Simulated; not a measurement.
Values are calculated unless marked as measured or tabulated.
All-electron atom: La46+ in [Ne] 3s1. Code: a radial shooting solver on a logarithmic mesh with Libxc functionals. Model: scalar-relativistic Kohn-Sham, RPBE, spin-unpolarised, spherical densities, finite nucleus; Fermi nuclear charge, rms radius 4.855 fm.

Normalised radial functions P(r) = r R(r), r in bohr:

```
   r/bohr * 3s (the largest magnitude, 2.3, reaches the edge; | marks zero)
 0.002097                             |   *
 0.002346                             |   *
 0.002603                             |    *
 0.002911                             |    *
  0.00323                             |     *
 0.003613                             |     *
 0.004009                             |      *
 0.004485                             |      *
 0.004976                             |      *
 0.005566                             |       *
 0.006176                             |       *
 0.006908                             |        *
 0.007665                             |        *
 0.008573                             |         *
 0.009589                             |         *
  0.01064                             |         *
   0.0119                             |         *
  0.01321                             |         *
  0.01477                             |        *
  0.01639                             |        *
  0.01833                             |       *
  0.02034                             |      *
  0.02275                             |     *
  0.02525                             |   *
  0.02824                             | *
  0.03133                             *
  0.03505                          *  |
  0.03889                        *    |
  0.04349                     *       |
  0.04826                  *          |
  0.05398                *            |
   0.0599              *              |
    0.067             *               |
  0.07434             *               |
  0.08315              *              |
    0.093                *            |
   0.1032                    *        |
   0.1154                         *   |
   0.1281                             |*
   0.1433                             |       *
    0.159                             |             *
   0.1778                             |                  *
   0.1973                             |                       *
   0.2207                             |                         *
   0.2448                             |                          *
   0.2739                             |                         *
   0.3039                             |                      *
   0.3399                             |                  *
   0.3771                             |             *
   0.4218                             |         *
   0.4681                             |     *
   0.5236                             |   *
   0.5809                             | *
   0.6498                             |*
    0.721                             *
   0.8064                             *
```

3s: eigenvalue -3762.1 eV, 2 radial nodes at r = 0.0310, 0.126 bohr, <r> = 0.253 bohr, 90 % of the charge inside 0.366 bohr.

Time and hardware: the calculation behind this needed 0.09 s of wall time on one thread of Intel Xeon Platinum 8259CL. The host was shared with other jobs, which can slow a run.
